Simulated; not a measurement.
**Which is lower?**

The two ends of one reaction step of CH₅BFNO, singlet (PBE0-D4/def2-TZVP).

A:

| atom | x (Å) | y (Å) | z (Å) |
| --- | --- | --- | --- |
| B1 | -0.3877 | -0.2796 | 1.0521 |
| N2 | 0.4007 | 0.0609 | -0.0601 |
| C3 | -0.0944 | 0.2986 | -1.3962 |
| O4 | 0.0828 | -0.5038 | 2.3147 |
| H5 | 1.0310 | -0.4123 | 2.4099 |
| F6 | -1.7113 | -0.4023 | 0.8961 |
| H7 | 1.3963 | 0.1565 | 0.0421 |
| H8 | 0.3314 | -0.4049 | -2.1186 |
| H9 | 0.1272 | 1.3149 | -1.7370 |
| H10 | -1.1761 | 0.1718 | -1.4030 |

B:

B1  (-0.514, 0.076, 1.406)
N2  (0.574, 0.025, 0.174)
C3  (-0.041, -0.102, -1.161)
O4  (-0.526, -0.882, 2.203)
H5  (1.134, -0.793, 0.399)
F6  (-1.192, 1.238, 1.226)
H7  (1.183, 0.840, 0.199)
H8  (0.716, -0.179, -1.941)
H9  (-0.668, 0.770, -1.337)
H10  (-0.666, -0.994, -1.167)
(Å)

Computed with an electronic-structure code (basis: def2-TZVPP); correlated methods freeze the cores. B3LYP uses VWN-RPA correlation.

Problem. Which structure is lower at CCSD(T), and by how much? (An estimate is asked for; the value comes from the calculation.)

Solution. By the calculation: A, by 1.207 eV (electronic energy, against the other). By their contacts, A is CH₅BFNO ([CH3][NH][B]([OH])[F]) and B is CH₅BFNO ([CH3][NH2][B]([O])[F]).

All methods give the same order:

```tsv
method	E(B) − E(A) (eV)
SPW92	1.236
PBE-D4	1.128
BLYP-D4	1.084
r2SCAN-D4	1.221
B97M-V	1.264
PBE0-D4	1.257
B3LYP-D4	1.202
r2SCAN0-D4	1.311
BHLYP-D4	1.339
CAM-B3LYP-D4	1.256
wB97X-V	1.242
wB97M-V	1.235
B2PLYP	1.194
PBE-QIDH	1.284
RPA on PBE	1.154
HF	1.469
MP2	1.176
CCSD	1.260
CCSD(T)	1.207
```

No T1 diagnostic of these runs exceeds 0.013.

Labels in which every atom is bracketed show which atoms are joined, not bond orders.

For scale, one of the runs: CCSD(T)/def2-TZVPP, 225 basis functions, launched by `dft run in.yaml --threads 4 --pin off --events-out ev --progress --plain --max-ram 9574MiB`. Time: 2.8 min of wall clock on 4 CPU threads of an Arm Neoverse N1; the host was shared. Peak host memory: 4 GiB.
